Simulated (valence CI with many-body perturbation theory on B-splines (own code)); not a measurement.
Results of a calculation; reference values are marked as such.
Sensitivity of CI+MBPT for Rg³⁹⁺

Level of theory: valence CI with perturbative core correlation (CI+MBPT): four valence electrons over a frozen Dirac-Fock core [Xe] 4f14, radial functions for each j: 6 s, 6 p, 5 d, 5 f, 1 g, with the one-electron correlation potential Σ1 (screened to all orders), the two-electron term Σ2, the three-electron term Σ3, Breit, model QED; selected single and double excitations, second order for the rest, scaled by the run's own slope (own B-spline code, finite nucleus).

The last digits are not significant, and no measured levels were compared; by estimate large intervals hold to a few tenths of a per cent, small ones and those within an open d or f shell to about a per cent. Only levels of the ground parity were solved; by the run's estimate the other parity begins above the list, which can be wrong where configurations are misplaced. The start configuration was taken from a lighter ion of the sequence.

The reference run has the lowest level (5d3/2^4) J=0 and an ionisation energy of 1431.16 eV. Its largest variational space holds 8308 state functions.

Levels are named by their leading jj configuration (3d3/2^4 stands for four electrons in 3d with j = 3/2), which in mixed levels can hold well under half, so a name can repeat and another be missing. Letters in brackets count levels of one name in rising energy.

Changed runs:
A. natural orbitals for correlation on → off; three-electron term on → off
B. scale of Σ1 1 → 0.9; cutoff of virtual states (hartree) 24642 → 103000
C. shift of the energy in Σ1 (hartree) 0 → -15.408; Breit term on → off; QED terms on → off
D. scale of Σ1 1 → 0 (bad on purpose)

Excitation energies of the reference run in cm⁻¹, and shifts in cm⁻¹:

| Level | Reference | A | B | C | D |
| --- | --- | --- | --- | --- | --- |
| (5d3/2^3 5d5/2) J=1 | 280807 | -494 | -219 | -82081 | -2195 |
| (5d3/2^3 5d5/2) J=4 | 314908 | +72 | -220 | -81547 | -2204 |
| (5d3/2^3 5d5/2) J=2 | 322095 | +87 | -222 | -83269 | -2227 |
| (5d3/2^3 5d5/2) J=3 | 329684 | +261 | -221 | -82666 | -2221 |
| (5d3/2^2 5d5/2^2) J=2 [a] | 583807 | -444 | -434 | -162621 | -4360 |
| (5d3/2^2 5d5/2^2) J=0 [a] | 585329 | -177 | -436 | -163916 | -4379 |
| (5d3/2^2 5d5/2^2) J=4 [a] | 595352 | -393 | -438 | -163857 | -4395 |
| (5d3/2^2 5d5/2^2) J=3 [a] | 597949 | -153 | -438 | -164091 | -4397 |
| (5d3/2^2 5d5/2^2) J=5 | 610147 | -51 | -438 | -163152 | -4393 |
| (5d3/2^2 5d5/2^2) J=6 | 620478 | -131 | -439 | -162966 | -4401 |
| (5d3/2^2 5d5/2^2) J=1 | 621085 | +188 | -439 | -164519 | -4404 |
| (5d3/2^2 5d5/2^2) J=3 [b] | 628151 | +273 | -437 | -163046 | -4385 |
| Ionisation energy (eV) | 1431.16 | -0.022 | -0.27 | -8.31 | -2.67 |

Time and hardware: 5 timed runs behind this needed 56 to 69 s of wall time each (median 58 s), on one thread of Arm Neoverse V1. The hosts were shared with other jobs, which can slow a run.
